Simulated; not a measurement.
Basis sets compared for ZnMe(OMe) (C₂H₆OZn). The state is a singlet with charge 0. Geometry PBE-D4/def2-SVP. The program on 4 threads of Intel Xeon on a shared host; times are rough, and most runs start from earlier orbitals.

```csv
atom,x (Å),y (Å),z (Å)
Zn1,-0.5523,0.2872,0.0363
C2,-1.8826,1.0321,-1.1409
H3,-1.4115,1.4751,-2.0417
H4,-2.4541,1.8302,-0.6249
H5,-2.5992,0.2541,-1.4734
O6,0.5738,-0.3508,1.2735
C7,1.7968,-0.9841,1.0314
H8,2.5450,-0.3453,0.4933
H9,1.7115,-1.9352,0.4443
H10,2.2726,-1.2632,2.0022
```

Binding counts from free atoms (Zn singlet, C triplet, H doublet, O triplet) in the same basis, without a counterpoise term.

| level | functions | energy (Eh) | HOMO (eV) | LUMO (eV) | binding per atom (eV) | wall time |
| --- | --- | --- | --- | --- | --- | --- |
| PBE-D4/def2-SVP | 103 | -1933.5998 | -5.19 | -0.84 | 3.64 | 1.1 s |
| PBE-D4/def2-TZVP | 177 | -1934.0481 | -5.62 | -1.13 | 3.59 | 1.8 s |
| r2SCAN-D4/def2-TZVP (with forces) | 177 | -1934.4017 | -5.90 | -0.77 | 3.55 | 3.7 s |
| PBE0-D4/def2-SVP | 103 | -1933.6408 | -6.78 | -0.06 | 3.57 | 1.6 s |
| PBE0-D4/def2-TZVP | 177 | -1934.0755 | -7.11 | -0.34 | 3.53 | 2.4 s |

Estimate the rows for PBE-D4/def2-TZVPD, r2SCAN-D4/def2-TZVPD, PBE0-D4/def2-TZVPD.


```tsv
level	functions	energy (Eh)	HOMO (eV)	LUMO (eV)	binding per atom (eV)	wall time
PBE-D4/def2-TZVPD	219	-1934.0503	-5.67	-1.26	3.59	2.2 s
r2SCAN-D4/def2-TZVPD	219	-1934.4034	-5.93	-0.86	3.55	3.8 s
PBE0-D4/def2-TZVPD	219	-1934.0774	-7.14	-0.52	3.53	3.3 s
```
